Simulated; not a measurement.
Reactions of C$_{2}$H$_{8}$O$_{2}$Si$_{2}$ (`O[SiH2]C=C[SiH2]O`).

Calculated with an electronic-structure code (gas phase, PBE0-D4/def2-TZVP geometries, no zero-point term in ΔE). CCSD(T)/CBS adds triple-zeta CCSD(T) − MP2 to the extrapolated MP2 energy (def2 sets, frozen cores). This one scheme is used for every species, atoms too. Double bonds are as drawn, so ΔE can hold a change between cis and trans. DFT in def2-TZVPP. B3LYP here is the variant with VWN-RPA as its local correlation; programs differ in this. No spin–orbit coupling; open shells (•) take unrestricted orbitals. Spin–orbit coupling would lower the free atoms: a little for C, O, Si. def2 core potentials past Kr. Bonds to As, I are less sure, by a few kJ/mol each and by 10 to 20 or more in all where they break to atoms, as the def2 sets lack core-valence functions. Scalar relativity is left out up to krypton. Each species was taken in one conformer, which may not be the lowest.

```tsv
reaction	CCSD(T)/CBS(def2) (kJ/mol)
`O[SiH2]/C=C\[SiH2]O` + `CN[SiH3]` → `CN([SiH3])[SiH2]O` + `C=C[SiH2]O`	-68
`O[SiH2]/C=C\[SiH2]O` + `O[SiH]1C=C1` → `O[SiH2]O[SiH]1C=C1` + `C=C[SiH2]O`	-116
`O[SiH2]/C=C\[SiH2]O` + `O[SiH](O)S` → `O[SiH2]S[SiH](O)O` + `C=C[SiH2]O`	?
`O[SiH2]/C=C\[SiH2]O` + `S[SiH2]Cl` → `O[SiH2]S[SiH2]Cl` + `C=C[SiH2]O`	?
`O[SiH2]/C=C\[SiH2]O` + HI → `O[SiH2]I` + `C=C[SiH2]O`	-86
`O[SiH2]/C=C\[SiH2]O` + `[SiH3]CS` → `O[SiH2]SC[SiH3]` + `C=C[SiH2]O`	?
`O[SiH2]/C=C\[SiH2]O` → `C=C[SiH2]O` + `O[SiH]`	193
`O[SiH2]/C=C\[SiH2]O` → 2 C• + 8 H• + 2 O• + 2 Si•	5299
`O[SiH2]/C=C\[SiH2]O` + `[AsH3]` → `O[SiH2][AsH2]` + `C=C[SiH2]O`	-18
`O[SiH2]/C=C\[SiH2]O` + H₂ → `O[SiH2]/C=C/[SiH3]` + H₂O	74
```

Task: Fill in the missing values. (Best estimate.)

Result: The calculation gave: `O[SiH2]/C=C\[SiH2]O` + `O[SiH](O)S` → `O[SiH2]S[SiH](O)O` + `C=C[SiH2]O`: -75.0 kJ/mol; `O[SiH2]/C=C\[SiH2]O` + `S[SiH2]Cl` → `O[SiH2]S[SiH2]Cl` + `C=C[SiH2]O`: -69.5 kJ/mol; `O[SiH2]/C=C\[SiH2]O` + `[SiH3]CS` → `O[SiH2]SC[SiH3]` + `C=C[SiH2]O`: -55.0 kJ/mol.

Largest T1 diagnostic: 0.016, for `O[SiH]`.

Wall times of runs on species here (2 to 14 atoms): PBE0-D4/def2-TZVPP single point (20 runs), 0.05 to 51 s each on 2 to 4 threads, plus one NVIDIA H100 GPU for 3 of the runs; PBE0-D4/def2-TZVP relaxation (20 runs), 0.15 s to 1.9 min each on 2 to 4 threads, plus one NVIDIA H100 GPU for 4 of the runs; CCSD(T)/def2-TZVPP single point (20 runs), 0.1 s to 6.6 min each on 2 to 4 threads, plus one NVIDIA H100 GPU for 4 of the runs; PBE0-D4/def2-TZVP vibrational analysis (14 runs), 0.15 s to 4 min each on 2 to 4 threads. They ran on various AMD EPYC and Arm Neoverse processors (where recorded). Some hosts and some GPUs were shared, and the program was a development build.
